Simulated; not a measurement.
Species: Cm89+. Configuration: [He] 2s2 2p3.

Method: scalar-relativistic Kohn-Sham, r2SCAN, spin-polarised, spherical densities, finite nucleus; open shells are filled with parallel spins first (spin-orbit coupling, left out, can overturn this in heavy ions); meta-GGA in the generalised Kohn-Sham scheme; Fermi nuclear charge, rms radius 5.8153 fm; computed with a radial shooting solver on a logarithmic mesh with Libxc functionals.

Energy parts (hartree):
| part | energy |
|---|---|
| total | -16745.8109 |
| kinetic | 21979.6713 |
| electron-nucleus | -39205.2825 |
| Hartree | 627.9708 |
| exchange-correlation | -148.1704 |

Orbitals (lengths in bohr, moments of r in powers of bohr; r(90%) holds 90 % of the orbital's charge):
| orbital | occ. | eigenvalue (hartree) | r(90%) |
|---|---|---|---|
| 1s up | 1 | -5147.442 | 0.0238 |
| 1s down | 1 | -5143.568 | 0.0237 |
| 2s up | 1 | -1273.966 | 0.0818 |
| 2s down | 1 | -1267.695 | 0.0820 |
| 2p up | 3 | -1113.196 | 0.0798 |
| 2p down | 0 | -1106.004 | 0.0801 |
| 3s up | 0 | -528.4984 | 0.184 |
| 3s down | 0 | -524.6340 | 0.183 |
| 3p up | 0 | -481.6832 | 0.189 |
| 3p down | 0 | -477.4122 | 0.188 |

The highest occupied level is 2p up at -30292 eV. Summed over all electrons, <r^2> = 0.01580 bohr^2, which gives a Langevin (diamagnetic) susceptibility term of -0.0125 x 10^-6 cm^3/mol.

Timing: the calculation behind this took 0.07 s on one thread (processor not recorded).
